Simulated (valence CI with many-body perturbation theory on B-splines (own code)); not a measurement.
## Level structure of At⁷²⁺

Calculated by relativistic CI+MBPT: three valence electrons over a frozen Dirac-Fock core [Ne], radial functions for each j: 11 s, 11 p, 9 d, 7 f, 5 g, 2 h, 1 i, with the one-electron correlation potential Σ1, the two-electron term Σ2, the three-electron term Σ3, Breit, model QED; selected CI, second order for the rest (own B-spline code, finite nucleus).

The last digits are not significant, and no measured levels were compared; by estimate large intervals hold to a few tenths of a per cent, small ones and those within an open d or f shell to about a per cent.

Levels 1 to 45 of 70, with energies above the lowest level, (3s^2 3p1/2) J=1/2. "Leading %" is the weight of the configuration and term that name the level; weights of strongly mixed levels are sums over their largest components and can fall short. In the jj column 3d3/2^4 stands for four electrons in 3d with j = 3/2. Lifetimes count E1, E2, E3, M1 and M2 decay at the calculated energies, and are blank where another channel may lead or the interval is too uncertain; long ones can be off by a factor of two.

```csv
No.,Configuration,Term,J,E (× 10³ cm⁻¹),Leading %,g,Second component,Lifetime,Leading jj
1,3s2 3p,2P°,1/2,0.00,100,0.640,,,3s^2 3p1/2 (100 %)
2,3s 3p2,4P,1/2,1705.7,49,2.053,32 % 3s 3p2 2S,17.2 ps,3s 3p1/2^2 (100 %)
3,3s2 3p,2P°,3/2,5734.5,99,1.315,,259 ps,3s^2 3p3/2 (99 %)
4,3s 3p2,4P,3/2,7136.7,87,1.608,10 % 3s 3p2 2D,18.5 ps,3s 3p1/2 3p3/2 (99 %)
5,3s 3p2,2D,5/2,7316.3,63,1.322,36 % 3s 3p2 4P,45.7 ps,3s 3p1/2 3p3/2 (99 %)
6,3s 3p2,2D,3/2,7498.4,43,0.969,29 % 3s 3p2 2P,463 fs,3s 3p1/2 3p3/2 (76 %)
7,3s 3p2,2P,1/2,7610.4,68,1.282,31 % 3s 3p2 4P,103 fs,3s 3p1/2 3p3/2 (99 %)
8,3s2 3d,2D,3/2,8006.5,75,0.831,15 % 3s 3p2 2D,76.7 fs,3s^2 3d3/2 (75 %)
9,3s 3p 3d,4F°,3/2,9126.1,47,0.791,13 % 3p3 2P°,2.89 ps,3s 3p1/2 3d3/2 (72 %)
10,3s2 3d,2D,5/2,9157.2,98,1.186,,1.76 ps,3s^2 3d5/2 (98 %)
11,3s 3p 3d,4F°,3/2,9260.6,30,0.984,26 % 3p3 2P°,693 fs,3p1/2^2 3p3/2 (54 %)
12,3s 3p 3d,4F°,5/2,9339.9,39,1.006,34 % 3s 3p 3d 2F°,24.9 ps,3s 3p1/2 3d3/2 (99 %)
13,3s 3p 3d,4D°,1/2,9603.1,55,0.408,39 % 3s 3p 3d 2P°,132 fs,3s 3p1/2 3d3/2 (100 %)
14,3s 3p 3d,4D°,3/2,9694.4,27,1.264,22 % 3s 3p 3d 2P°,80.2 fs,3s 3p1/2 3d3/2 (82 %)
15,3s 3p 3d,4P°,5/2,10595,38,1.345,32 % 3s 3p 3d 4D°,1.83 ps,3s 3p1/2 3d5/2 (100 %)
16,3s 3p 3d,4F°,7/2,10743,39,1.226,38 % 3s 3p 3d 2F°,2.25 ps,3s 3p1/2 3d5/2 (99 %)
17,3s 3p 3d,2F°,5/2,10838,50,1.030,23 % 3s 3p 3d 2D°,1.99 ps,3s 3p1/2 3d5/2 (99 %)
18,3s 3p 3d,2P°,3/2,10875,38,1.111,32 % 3s 3p 3d 2D°,843 fs,3s 3p1/2 3d5/2 (96 %)
19,3p2 3d,2D,3/2,11225,42,0.774,33 % 3p2 3d 4F,4.74 ps,3p1/2^2 3d3/2 (99 %)
20,3p2 3d,2D,5/2,12637,35,1.185,19 % 3p2 3d 4D,1.70 ps,3p1/2^2 3d5/2 (99 %)
21,3s 3p2,4P,5/2,12978,63,1.434,36 % 3s 3p2 2D,430 fs,3s 3p3/2^2 (99 %)
22,3s 3p2,2S,1/2,13342,67,1.939,19 % 3s 3p2 4P,143 fs,3s 3p3/2^2 (99 %)
23,3s 3p2,2P,3/2,13410,59,1.185,31 % 3s 3p2 2D,70.2 fs,3s 3p3/2^2 (99 %)
24,3p3,2D°,5/2,14814,59,1.182,16 % 3s 3p 3d 2D°,265 fs,3p1/2 3p3/2^2 (59 %)
25,3p3,4S°,3/2,14881,48,1.424,40 % 3p3 2D°,98.8 fs,3p1/2 3p3/2^2 (88 %)
26,3p3,2P°,1/2,15038,61,1.119,24 % 3s 3p 3d 4P°,127 fs,3p1/2 3p3/2^2 (61 %)
27,3s 3p 3d,4D°,3/2,15078,42,1.259,31 % 3s 3p 3d 4P°,120 fs,3s 3p3/2 3d3/2 (94 %)
28,3s 3p 3d,4P°,1/2,15102,58,1.699,19 % 3p3 2P°,163 fs,3s 3p3/2 3d3/2 (79 %)
29,3s 3p 3d,4D°,5/2,15145,31,1.179,26 % 3p3 2D°,91.6 fs,3s 3p3/2 3d3/2 (72 %)
30,3s 3p 3d,2F°,7/2,15146,43,1.205,42 % 3s 3p 3d 4F°,185 fs,3s 3p3/2 3d3/2 (98 %)
31,3s 3p 3d,2D°,3/2,15433,58,0.990,18 % 3s 3p 3d 4P°,64.3 fs,3s 3p3/2 3d3/2 (92 %)
32,3s 3p 3d,2F°,5/2,15539,61,0.973,12 % 3p3 2D°,55.4 fs,3s 3p3/2 3d3/2 (87 %)
33,3s 3p 3d,2P°,1/2,15606,58,0.612,20 % 3s 3p 3d 4D°,50.4 fs,3s 3p3/2 3d3/2 (82 %)
34,3s 3p 3d,4F°,9/2,16133,100,1.315,,604 ps,3s 3p3/2 3d5/2 (100 %)
35,3s 3p 3d,2D°,5/2,16346,45,1.338,39 % 3s 3p 3d 4P°,508 fs,3s 3p3/2 3d5/2 (98 %)
36,3s 3p 3d,2F°,7/2,16421,48,1.256,43 % 3s 3p 3d 4D°,939 fs,3s 3p3/2 3d5/2 (98 %)
37,3s 3p 3d,2D°,3/2,16463,44,1.133,38 % 3s 3p 3d 2P°,566 fs,3s 3p3/2 3d5/2 (96 %)
38,3s 3p 3d,2F°,7/2,16617,70,1.191,19 % 3s 3p 3d 4D°,117 fs,3s 3p3/2 3d5/2 (99 %)
39,3s 3p 3d,2P°,1/2,16693,83,0.731,8 % 3s 3p 3d 4D°,751 fs,3s 3p3/2 3d5/2 (96 %)
40,3p2 3d,2F,5/2,16695,47,0.944,35 % 3p2 3d 4F,271 fs,3p1/2 3p3/2 3d3/2 (90 %)
41,3p2 3d,4F,3/2,16776,41,0.887,25 % 3p2 3d 4D,156 fs,3p1/2 3p3/2 3d3/2 (98 %)
42,3p2 3d,4D,1/2,16804,80,0.169,16 % 3p2 3d 2P,138 fs,3p1/2 3p3/2 3d3/2 (100 %)
43,3s 3p 3d,2P°,3/2,16805,74,1.294,9 % 3s 3p 3d 4P°,105 fs,3s 3p3/2 3d5/2 (99 %)
44,3s 3p 3d,2D°,5/2,16823,62,1.112,22 % 3s 3p 3d 2F°,108 fs,3s 3p3/2 3d5/2 (97 %)
45,3p2 3d,2G,7/2,16853,55,1.005,25 % 3p2 3d 2F,165 fs,3p1/2 3p3/2 3d3/2 (98 %)
```

The ionisation energy to 3s2 1S_0 of the next ion comes out as 9498 eV (NIST: 9500 ± 70 eV (theoretical)). All 70 levels together are meant to be complete up to 19273 × 10³ cm⁻¹.

The calculation behind this needed 85 s on one thread of Arm Neoverse V2. The host was shared with other jobs, which can slow a run.
